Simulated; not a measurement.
Os+, 75 electrons, occupied as [Xe] 4f14 5d6 6s1.

Method: scalar-relativistic Kohn-Sham, HCTH/407, spin-polarised, spherical densities, finite nucleus; open shells are filled with parallel spins first (spin-orbit coupling, left out, can overturn this in heavy ions); Fermi nuclear charge, rms radius 5.4126 fm; computed with a radial shooting solver on a logarithmic mesh with Libxc functionals.

Energy parts (hartree):
total: -17260.5538
kinetic: 19119.8415
electron-nucleus: -42745.0672
Hartree: 6713.2018
exchange-correlation: -348.5299

Orbitals (lengths in bohr, moments of r in powers of bohr):
| orbital | occ. | eigenvalue (hartree) | <r> | <r^4> |
|---|---|---|---|---|
| 1s up | 1 | -2713.392 | 0.01774 | 5.130e-07 |
| 1s down | 1 | -2713.392 | 0.01774 | 5.130e-07 |
| 2s up | 1 | -473.2494 | 0.07492 | 0.00007629 |
| 2s down | 1 | -473.2402 | 0.07492 | 0.00007629 |
| 2p up | 3 | -412.4273 | 0.06727 | 0.00006058 |
| 2p down | 3 | -412.4198 | 0.06727 | 0.00006058 |
| 3s up | 1 | -110.4335 | 0.1939 | 0.002783 |
| 3s down | 1 | -110.4295 | 0.1939 | 0.002782 |
| 3p up | 3 | -92.55808 | 0.1945 | 0.003013 |
| 3p down | 3 | -92.55372 | 0.1945 | 0.003013 |
| 3d up | 5 | -72.55668 | 0.1761 | 0.002318 |
| 3d down | 5 | -72.54987 | 0.1761 | 0.002318 |
| 4s up | 1 | -23.56719 | 0.4317 | 0.06404 |
| 4s down | 1 | -23.55895 | 0.4317 | 0.06404 |
| 4p up | 3 | -17.69561 | 0.4590 | 0.08533 |
| 4p down | 3 | -17.68796 | 0.4590 | 0.08525 |
| 4d up | 5 | -10.39515 | 0.4883 | 0.1221 |
| 4d down | 5 | -10.38608 | 0.4881 | 0.1216 |
| 5s up | 1 | -3.71230 | 1.008 | 1.906 |
| 5s down | 1 | -3.63584 | 0.9999 | 1.839 |
| 4f up | 7 | -2.26818 | 0.5554 | 0.3216 |
| 4f down | 7 | -2.25163 | 0.5520 | 0.3063 |
| 5p up | 3 | -2.22551 | 1.171 | 3.684 |
| 5p down | 3 | -2.12320 | 1.158 | 3.523 |
| 5d up | 5 | -0.58072 | 1.721 | 22.21 |
| 6s up | 1 | -0.51972 | 2.684 | 100.6 |
| 6s down | 0 | -0.46880 | 3.090 | 166.8 |
| 5d down | 1 | -0.45387 | 1.849 | 37.13 |
| 6p down | 0 | -0.29732 | 3.781 | 333.6 |
| 6p up | 0 | -0.27650 | 3.589 | 350.9 |

The highest occupied level is 5d down at -12.350 eV. The configuration is held as typed, so some empty levels lie below it. Summed over all electrons, <r^2> = 51.91 bohr^2, which gives a Langevin (diamagnetic) susceptibility term of -41.1 x 10^-6 cm^3/mol. The spin density at the nucleus is 107.8 e/bohr^3 (1s 0.2, 2s -1.6, 3s 0.0, 4s 2.2, 5s -24.5, 6s 131.6).

The run behind this took 0.33 s (wall time) on one thread (processor not recorded).
